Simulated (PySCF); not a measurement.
Match each property card to its molecule.

Structures:
1. `CO[C]=O` [radical]
2. `[InH2][CH2]C`
3. `[SiH2]1C([SiH2]C1)C(N)=O`
4. `[BH3-][N@H+](C)CC=C`

Card P (geometry PBE0-D3(BJ)/def2-SVP):
* Rotational constants A, B, C: 22.860, 2.797, 2.696 GHz
* Static isotropic polarisability (B3LYP/def2-SVPD): 67.3 au
* Vertical ionisation energy (ΔSCF B3LYP/def2-SVPD): 9.10 eV
* Lowest singlet excitation (TDDFT B3LYP/def2-SVPD): 4.00 eV (310 nm, f = 0.001)
* HOMO energy (B3LYP/def2-SVPD): -6.91 eV
* Lowest triplet excitation (Tamm–Dancoff) (TDA B3LYP/def2-SVPD): 3.73 eV
* Dipole moment (B3LYP/def2-SVPD): 0.91 D

Card Q (geometry PBE0-D3(BJ)/def2-SVP):
* Rotational constants A, B, C: 6.664, 1.981, 1.689 GHz
* Static isotropic polarisability (CAM-B3LYP/def2-SVPD): 77.9 au
* Isotropic shieldings of nuclei other than C and H, by class (GIAO PBE0/pcSseg-1): 117 (1 B), 194 (1 N) ppm
* Dipole moment (CAM-B3LYP/def2-SVPD): 5.37 D
* 13C chemical shifts (computed TMS as zero) by class (GIAO PBE0/pcSseg-1): 140.5 (1 C), 132.7 (1 C), 60.5 (1 C), 39.6 (1 C) ppm
* Largest of the computed one-bond spin–spin couplings (means over like bonds) (B3LYP/pcJ-1, spin–dipole term left out for some pairs): 13C–1H +170.0, 13C–1H +165.7, 13C–1H +161.3, 13C–1H +148.7, 13C–1H +146.4, 13C–1H +145.5 (×3), 11B–1H +110.2 (×3), 13C–13C +75.5 Hz

Card R (geometry PBE0-D3(BJ)/def2-SVP):
* Rotational constants A, B, C: 2.854, 1.419, 1.244 GHz
* Static isotropic polarisability (CAM-B3LYP/def2-SVPD): 97.1 au
* Vertical ionisation energy (ΔSCF CAM-B3LYP/def2-SVPD): 9.73 eV
* Dipole moment (CAM-B3LYP/def2-SVPD): 3.05 D
* Core binding energies (ΔSCF SCAN, pcX-2 on the ionised atom, pcseg-1 elsewhere, spin-free X2C, 2p3/2 from a spin–orbit splitting computed afterwards within the 2p shell): Si2p3/2 106.5 (×2), C1s 289.5, C1s 289.8, C1s 293.6, N1s 405.9, O1s 536.6, Si1s 1846.3 (×2) eV

Card S (geometry PBE0-D3(BJ)/def2-SVP):
* Rotational constants A, B, C: 23.486, 6.787, 5.449 GHz
* Dipole moment (PBE0-D3(BJ)/def2-SVP): 2.67 D
* Largest isotropic hyperfine couplings (means over sets of like nuclei) (unrestricted B3LYP/IGLO-III on C O, pcH-1 on H): 13C +622.6, 17O -244.5, 17O -54.5, 13C +22.1, 1H -3.9 (×3) MHz
* Isotropic g value (unrestricted B3LYP/IGLO-III on C O, pcH-1 on H, mean-field spin–orbit): 2.00140

Each SMILES stands for a single optimised conformer of the isolated species (atoms past krypton carry core potentials, spin–orbit coupling is left out); the electronic structure was computed with PySCF and density fitting. Hyperfine couplings of like nuclei are means over topologically equivalent atoms, whose single values can differ widely in one geometry. NMR classes are plain means over equivalent atoms (diastereotopic ones count apart unless rotation or inversion swaps them), as if these changed places fast.

Problem. Which card belongs to which structure?

Solution. P = 2, Q = 4, R = 3, S = 1. What ties each card to its structure:
- 1 (card S), C2H3O2, monoisotopic mass 59.0 u, 4 heavy atoms: an asymmetric top with C = 5.449 GHz, the highest such constant on the cards; dipole 2.67 D; an open shell with its largest isotropic coupling to 13C.
- 2 (card P), C2H7In, monoisotopic mass 146.0 u, 3 heavy atoms: an asymmetric top with C = 2.696 GHz; polarisability 67.3 au for 68 electrons; dipole 0.91 D.
- 3 (card R), C3H9NOSi2, monoisotopic mass 131.0 u, 7 heavy atoms: core lines of C, N, O and Si; an asymmetric top with C = 1.244 GHz, the lowest such constant on the cards; polarisability 97.1 au for 70 electrons; dipole 3.05 D.
- 4 (card Q), C4H12BN, monoisotopic mass 85.1 u, 6 heavy atoms: 4 C in 4 classes; the least shielded carbon (140.5 ppm) is an alkene CH carbon; an asymmetric top with C = 1.689 GHz; polarisability 77.9 au for 48 electrons; dipole 5.37 D.

Time and hardware: 11 timed runs behind this (inputs of 7 to 18 atoms) took 7.5 s to 5.2 min of wall time each (median 60 s), on one thread of AMD EPYC 9R45 (where recorded). Of these: PBE0/pcSseg-1 NMR shielding (18 atoms), 23 s; TDDFT B3LYP/def2-SVPD (10 atoms), 23 s; PBE0-D3(BJ)/def2-SVP geometry optimisation (4 runs, 7 to 18 atoms), 7.5 to 88 s each; B3LYP/pcJ-1 indirect spin-spin coupling (18 atoms), 67 s; TDDFT CAM-B3LYP/def2-SVPD (2 runs, 16 to 18 atoms), 3.2 to 5.2 min each. This isn't a like-for-like benchmark. Some hosts were shared with other jobs, which can slow a run.
